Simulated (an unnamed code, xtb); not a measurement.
One start relaxed at several levels (xtb for GFN2-xTB, else the unnamed code in def2-SVP; the unnamed code runs restricted): 1,3,5-trisilacyclohexane (intended: SMILES C1[SiH2]C[SiH2]C[SiH2]1), positions of C5 and Si6 exchanged.

```xyz
18

C     -1.5302    -0.9504     0.1418
Si    -1.5671     0.7960    -0.6072
C      0.1270     1.1458    -1.3918
Si     1.5911     0.9412    -0.1980
C     -0.1268    -1.2263     1.3916
Si     1.5233    -0.8037     0.5501
H     -1.4350    -1.6778    -0.6643
H     -2.4854    -1.1572     0.6210
H     -2.6259     0.8851    -1.6291
H     -1.8523     1.7873     0.4397
H      0.2679     0.4778    -2.2411
H      0.1338     2.1551    -1.7995
H      2.8624     1.1296    -0.9208
H      1.5144     1.9495     0.8684
H      2.3329    -0.9189     1.2685
H      1.7140    -1.5330    -0.2374
H     -0.3263    -0.3688     2.5684
H     -0.1180    -2.6309     1.8396
```
Charge 0, spin multiplicity 1.

PBE started from a stationary point reached with GFN2-xTB; PBE0 started from a stationary point reached with GFN2-xTB. Bonds are judged by distance (1.2 times the sum of covalent radii, 1.32 for bridging hydrogen, 1.5 where pieces are held stiffly; atoms across a flat four-ring of two O, N, S or halogen bridges, and doubly bridged s-block atoms, are not joined).

```json
[
 {"level": "GFN2-xTB", "first stationary point": "minimum", "lowering from it (kcal/mol)": "0.0", "final structure": "C1C[SiH2][SiH2]C[SiH2]1", "point group": "C1", "C–C bonds (Å)": "1.531", "C–Si bonds (Å)": "1.901 to 1.911", "Si–Si bonds (Å)": "2.311", "lowest mode (cm⁻¹)": "73", "rough cost (core-s, shared machine)": "-"},
 {"level": "PBE", "first stationary point": "minimum", "lowering from it (kcal/mol)": "0.0", "final structure": "C1C[SiH2][SiH2]C[SiH2]1", "point group": "C1", "C–C bonds (Å)": "1.546", "C–Si bonds (Å)": "1.901 to 1.916", "Si–Si bonds (Å)": "2.359", "lowest mode (cm⁻¹)": "89", "rough cost (core-s, shared machine)": "700 (from a pre-relaxed start)"},
 {"level": "PBE0", "first stationary point": "minimum", "lowering from it (kcal/mol)": "0.0", "final structure": "C1C[SiH2][SiH2]C[SiH2]1", "point group": "C1", "C–C bonds (Å)": "1.537", "C–Si bonds (Å)": "1.888 to 1.902", "Si–Si bonds (Å)": "2.351", "lowest mode (cm⁻¹)": "92", "rough cost (core-s, shared machine)": "1000 (from a pre-relaxed start)"}
]
```

GFN2-xTB: Another start of this set ends 4.97 kcal/mol lower at this level (the intended structure, SMILES C1[SiH2]C[SiH2]C[SiH2]1; C3v).
PBE: Another start of this set ends 12.4 kcal/mol lower at this level (the intended structure, SMILES C1[SiH2]C[SiH2]C[SiH2]1; C3v).
PBE0: Another start of this set ends 13.9 kcal/mol lower at this level (the intended structure, SMILES C1[SiH2]C[SiH2]C[SiH2]1; C3v).
